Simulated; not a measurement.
One change: `O[CH2][Ga]([F])[Cl]` becomes `O[CH2][Al]([F])[Cl]`.

PBE0-D4/def2-TZVP geometries, multiplicity 1. Each molecule was computed in one conformer, which needn't be the lowest.

Scalar relativity is left out up to krypton.

| property | `O[CH2][Ga]([F])[Cl]` |
| --- | --- |
| ideal-gas entropy at 298 K and 1 bar (rigid rotor, harmonic PBE0-D4/def2-TZVP) / J/(mol·K) | 370 |
| HOMO–LUMO gap (PBE/def2-TZVPP) / eV | 4.59 |
| LUMO energy (PBE/def2-TZVPP) / eV | -1.94 |
| LUMO energy (B3LYP/def2-TZVPP) / eV | -1.45 |
| size of the dipole moment (B3LYP/def2-TZVPP) / D | 2.39 |
| HOMO energy (PBE/def2-TZVPP) / eV | -6.54 |

**Question.** What does the change do to each property? (An estimate is asked.)

**Answer.** The program gave:
```
                                                                                  property  `O[CH2][Al]([F])[Cl]`  shift
ideal-gas entropy at 298 K and 1 bar (rigid rotor, harmonic PBE0-D4/def2-TZVP) / J/(mol·K)                    358    -12
                                                       HOMO–LUMO gap (PBE/def2-TZVPP) / eV                   4.59   0.00
                                                         LUMO energy (PBE/def2-TZVPP) / eV                  -1.60   0.34
                                                       LUMO energy (B3LYP/def2-TZVPP) / eV                  -1.07   0.38
                                          size of the dipole moment (B3LYP/def2-TZVPP) / D                   1.14  -1.25
                                                         HOMO energy (PBE/def2-TZVPP) / eV                  -6.19   0.35
```

With PBE0 the HOMO rises by 0.27 eV and the LUMO rises by 0.35 eV, so the gap widens by about 0.08 eV. PBE moves the HOMO by 0.35 eV and ωB97M-V by 0.21 eV. Dipoles are sizes alone; their direction can turn. Modes under 60 cm⁻¹, often nearly free rotors, make the harmonic entropy too high.

B3LYP here is the variant with VWN-RPA as its local correlation; programs differ in this.

Positive LUMOs are unbound, so they and the gaps depend on the basis.

Wall times of runs on species here (8 atoms): PBE0-D4/def2-TZVPP single point (2 runs), 4.7 to 10 s each; B97M-V/def2-TZVPP single point (2 runs), 14 to 20 s each; wB97M-V/def2-TZVPP single point (2 runs), 19 s each; PBE0-D4/def2-TZVP relaxation (2 runs), 80 s to 3.9 min each; PBE0-D4/def2-TZVP vibrational analysis (2 runs), 2.9 to 4.5 min each. They ran on 2 to 4 threads of Arm Neoverse V1 or Intel Xeon at 2.5 GHz. The hosts were shared, and the program was a development build.
